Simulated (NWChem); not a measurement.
System: GaH₃OF₂; SMILES of its parts O.[F][GaH][F]

NWChem input:

```
start job
memory heap 200 mb stack 900 mb global 1100 mb
geometry units angstroms noautosym nocenter noautoz
  Ga    -0.290103     0.000404    -0.336989
  H     -0.776962     0.001204    -1.810758
  F     -0.309166    -1.460693     0.678779
  F     -0.304354     1.461563     0.678770
  O      1.821578    -0.003104    -0.097613
  H      1.861230    -0.782432     0.492736
  H      1.863845     0.776031     0.492735
end
basis spherical
  * library def2-svp
end
dft
  xc b3lyp
  iterations 150
end
property
  response 1 0.0773
end
task dft property
```

Structure relaxed at the B3LYP/6-31G* (spherical d) level. B3LYP is NWChem's, with the RPA form of VWN correlation.

Field at 589 nm.

Question: Predict the main results of this run. (B3LYP/def2-SVP.) Quantities: isotropic polarisability (bohr³); anisotropy (bohr³).

Answer: 
```yaml
isotropic polarisability (bohr³): 28.2
anisotropy (bohr³): 6.5
```
